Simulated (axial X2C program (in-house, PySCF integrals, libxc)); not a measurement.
Ts⁺: configurations by level of theory

Computed with an in-house all-electron X2C program for linear molecules (integrals from PySCF), basis dyall-cv3z (cores contracted in-house), spin-free (one-electron X2C) and two-component (2c, atomic mean-field Coulomb and Gaunt terms). Energies in eV from the lowest row of each column (rows without correlated energies are left out; n/a marks j-coupled starts, which PBE0 does not hold); electrons by l are Mulliken totals of the Hartree–Fock solution, and PBE0 can relax to another configuration under the same block occupation. Coupled cluster uses truncated natural virtuals with an MP2 remainder. Frozen shells in the correlated columns: 6 s, 5 p, 3 d, 2 f.

Spin-free determinants:

```tsv
electrons by l	M_S, M_L	HF	MP2	CCSD(T)	PBE0
s14 p34 d40 f28	1, 0	0.00	0.01	0.00	0.00
s14 p34 d40 f28	1, 1	0.09	0.00	0.00	0.03
s14 p34 d40 f28	0, 1	0.66	0.53	0.38	0.40
```

Two-component determinants:

```csv
electrons by l,2M_J,HF,MP2,CCSD(T),PBE0
s14 p34 d40 f28,4,0.03,0.00,0.00,0.03
s14 p34 d40 f28,2,0.00,0.02,0.00,0.00
```

Single determinants need not be terms or J levels, so several rows can belong to one term; PBE0 has no current term and treats spin collinearly, and Hartree–Fock breaks spherical symmetry, which spreads rows that should be degenerate. The search is wide but not exhaustive and can miss a configuration; gaps between s and d configurations can be off by some tenths of an eV with this basis and core.

The run took 2 min on 1 thread of Intel(R) Xeon(R) 6975P-C (Granite Rapids), on a shared host.
